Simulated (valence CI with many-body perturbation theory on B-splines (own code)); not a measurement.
Forbidden lines of Ts LXXXV

Level of theory: configuration interaction combined with many-body perturbation theory (CI+MBPT): five valence electrons over a frozen Dirac-Fock core [Ar] 3d10, radial functions for each j: 9 s, 9 p, 8 d, 6 f, 3 g, 1 h, with the one-electron correlation potential Σ1 (screened to all orders), the two-electron term Σ2, the three-electron term Σ3, Breit, model QED; selected single and double excitations, second order for the rest (own B-spline code, finite nucleus).

The last digits are not significant, and no measured levels were compared; by estimate large intervals hold to a few tenths of a per cent, small ones and those within an open d or f shell to about a per cent. Among the levels kept, up to 630 cm⁻¹ of a level comes from second order outside the variational space, and about a tenth of that is noise between levels of different J, which matters for small intervals. The start configuration was taken from a lighter ion of the sequence.

Lines 1 to 20 of 20 in falling wavelength, among levels below 2173.9 eV, chosen from the decays that carry over 1 % of a level's rate. Wavelengths and rates use the calculated energies. Electric multipoles are in the length gauge, E1 and E2 with the static RPA response of the core. Weak lines are less certain than strong ones. Lines between different terms over intervals too small for the method are left out, as are lines whose strength nearly cancels. The highest levels of a list are the least certain.

Levels are named by their leading jj configuration (3d3/2^4 stands for four electrons in 3d with j = 3/2), which in mixed levels can hold well under half, so a name can repeat and another be missing. Letters in brackets count levels of one name in rising energy.

```tsv
λ vac (Å)	Upper	Lower	Type	A (s⁻¹)	Branch %
10.22	(4s^2 4p1/2 4p3/2 4d5/2) J=7/2 [a]	(4s^2 4p1/2^2 4d5/2) J=5/2	M1	8.08e+09	58.4
10.22	(4s^2 4p1/2 4p3/2 4d5/2) J=7/2 [a]	(4s^2 4p1/2^2 4d5/2) J=5/2	E2	4.44e+08	3.2
10.14	(4s^2 4p1/2 4p3/2 4d5/2) J=9/2	(4s^2 4p1/2^2 4d5/2) J=5/2	E2	3.17e+09	58.7
10.10	(4s^2 4p1/2 4p3/2 4d3/2) J=5/2 [a]	(4s^2 4p1/2^2 4d3/2) J=3/2	M1	4.32e+09	6.4
10.10	(4s^2 4p1/2 4p3/2 4d3/2) J=5/2 [a]	(4s^2 4p1/2^2 4d3/2) J=3/2	E2	1.73e+09	2.6
10.08	(4s^2 4p1/2 4p3/2 4d3/2) J=1/2 [a]	(4s^2 4p1/2^2 4d3/2) J=3/2	M1	8.85e+09	12.8
10.07	(4s^2 4p1/2 4p3/2^2) J=3/2	(4s^2 4p1/2^2 4p3/2) J=3/2	M1	1.39e+10	89.1
10.07	(4s^2 4p1/2 4p3/2^2) J=3/2	(4s^2 4p1/2^2 4p3/2) J=3/2	E2	1.70e+09	10.9
10.02	(4s^2 4p1/2 4p3/2 4d3/2) J=7/2	(4s^2 4p1/2^2 4d3/2) J=3/2	E2	3.55e+09	13.6
10.00	(4s^2 4p1/2 4p3/2^2) J=5/2	(4s^2 4p1/2^2 4p3/2) J=3/2	E2	6.21e+09	21.7
10.00	(4s^2 4p1/2 4p3/2^2) J=5/2	(4s^2 4p1/2^2 4p3/2) J=3/2	M1	2.33e+09	8.1
9.895	(4s^2 4p1/2 4p3/2^2) J=1/2	(4s^2 4p1/2^2 4p3/2) J=3/2	M1	7.24e+09	61.6
9.895	(4s^2 4p1/2 4p3/2^2) J=1/2	(4s^2 4p1/2^2 4p3/2) J=3/2	E2	4.48e+09	38.1
7.001	(4s 4p1/2^2 4p3/2 4d3/2) J=5/2 [a]	(4s^2 4p1/2^2 4p3/2) J=3/2	E2	1.16e+10	3.2
6.990	(4s 4p1/2^2 4d3/2^2) J=3/2	(4s^2 4p1/2^2 4d3/2) J=3/2	E2	1.08e+10	3.6
6.959	(4s 4p1/2^2 4p3/2 4d3/2) J=7/2	(4s^2 4p1/2^2 4p3/2) J=3/2	E2	2.12e+10	6.7
6.948	(4s 4p1/2^2 4d3/2^2) J=5/2	(4s^2 4p1/2^2 4d3/2) J=3/2	E2	4.05e+10	10.5
6.893	(4s 4p1/2^2 4d3/2^2) J=1/2	(4s^2 4p1/2^2 4d3/2) J=3/2	E2	2.96e+10	8.0
6.112	(4s 4p1/2^2 4p3/2 4d5/2) J=1/2	(4s^2 4p1/2^2 4p3/2) J=3/2	E2	5.90e+10	1.7
5.803	(4s^2 4p1/2 4p3/2 4f5/2) J=1/2	(4s^2 4p1/2^2 4p3/2) J=3/2	E2	6.75e+10	3.2
```

Time and hardware: the run behind this took 5.6 min of wall time on one thread of Intel Xeon Platinum 8259CL (Skylake/Cascade Lake). The host was shared, so the time is rough.
